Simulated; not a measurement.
Program: an electronic-structure code. Geometries: PBE0-D4/def2-TZVP. ΔE: electronic, gas phase. CCSD(T)/CBS is the MP2 limit (def2-TZVPP, def2-QZVPP) plus CCSD(T) − MP2 in def2-TZVPP, frozen cores. This one scheme is used for every species. DFT in def2-TZVPP. Elements past krypton have def2 core potentials. For In outer-core shells are correlated without core-valence functions, which leaves a few kJ/mol of doubt a bond. Each species was taken in one conformer, which may not be the lowest.

Reaction (redistribution): `[NH2][In]([NH2])[O][SiH3]` + `C[SiH3]` → `[SiH3][SiH3]` + `C[O][In]([NH2])[NH2]`

`[NH2][In]([NH2])[O][SiH3]`:

Cartesian coordinates in Å:
```
N 1.853 -2.088 0.481
In 0.369 -0.739 0.539
N -1.156 -0.415 1.806
O 0.457 0.541 -0.986
Si -0.486 1.723 -1.568
H 2.167 -2.455 1.368
H 2.656 -1.790 -0.055
H -1.931 0.091 1.398
H -1.514 -1.219 2.302
H -0.740 1.531 -3.024
H -1.818 1.757 -0.881
H 0.143 3.061 -1.380
```

`C[SiH3]`:

```xyz
8

C     0.062   -0.094    0.981
Si   -0.055    0.084   -0.878
H    -0.761    0.428    1.473
H     1.000    0.325    1.352
H     0.020   -1.145    1.273
H    -1.335   -0.485   -1.381
H     1.066   -0.630   -1.547
H     0.004    1.517   -1.274
```

`[SiH3][SiH3]`:

```xyz
8

Si   -0.676    0.068    0.952
Si    0.676   -0.068   -0.952
H    -1.673    1.162    0.799
H    -1.403   -1.213    1.161
H     0.154    0.346    2.155
H     1.400    1.214   -1.163
H    -0.154   -0.350   -2.154
H     1.675   -1.159   -0.797
```

`C[O][In]([NH2])[NH2]`:

```xyz
12

C     1.666    1.302   -0.610
O     0.410    1.365    0.002
In   -0.680   -0.268    0.324
N     0.197   -2.023   -0.155
N    -2.342    0.061    1.409
H     2.375    0.653   -0.074
H     1.619    0.949   -1.651
H     2.102    2.308   -0.632
H    -0.416   -2.809   -0.322
H     0.871   -1.974   -0.906
H    -3.113   -0.574    1.258
H    -2.688    1.010    1.356
```

Task: Is it downhill or uphill in electronic energy at CCSD(T)/CBS, and by how much? (Estimate.)

Result: Computed: Uphill: ΔE = +212.3 kJ/mol.

Task: What do these levels give: BLYP-D4, r2SCAN-D4, B97M-V, CAM-B3LYP-D4, revPBE, BHLYP? (Best estimate.)

Result: Computed: BLYP-D4 192.0, r2SCAN-D4 202.5, B97M-V 205.7, CAM-B3LYP-D4 209.8, revPBE 176.3, BHLYP 215.4 kJ/mol.

Largest T1 diagnostic among the species: 0.015.

From PBE to PBE0 (25 % exact exchange), in def2-TZVPP and without D4, ΔE moves by +12.6 kJ/mol. At CCSD(T), def2-SVP lies −23.0 kJ/mol from the extrapolated value and def2-TZVPP −3.0 kJ/mol.

Wall times of runs on species here (8 to 12 atoms): BLYP-D4/def2-TZVPP single point (4 runs), 0.65 to 2.5 s each; CAM-B3LYP-D4/def2-TZVPP single point (4 runs), 0.75 to 4.2 s each; B3LYP-D4/def2-TZVPP single point (4 runs), 0.9 to 6 s each; B97M-V/def2-TZVPP single point (4 runs), 2.5 to 12 s each; PBE0-D4/def2-TZVP relaxation (4 runs), 2.9 to 86 s each; CCSD(T)/def2-TZVPP single point (4 runs), 3.9 s to 7.2 min each. They ran on 2 to 4 threads of various Arm Neoverse and Intel Xeon processors (where recorded). Some hosts were shared, and the program was a development build.
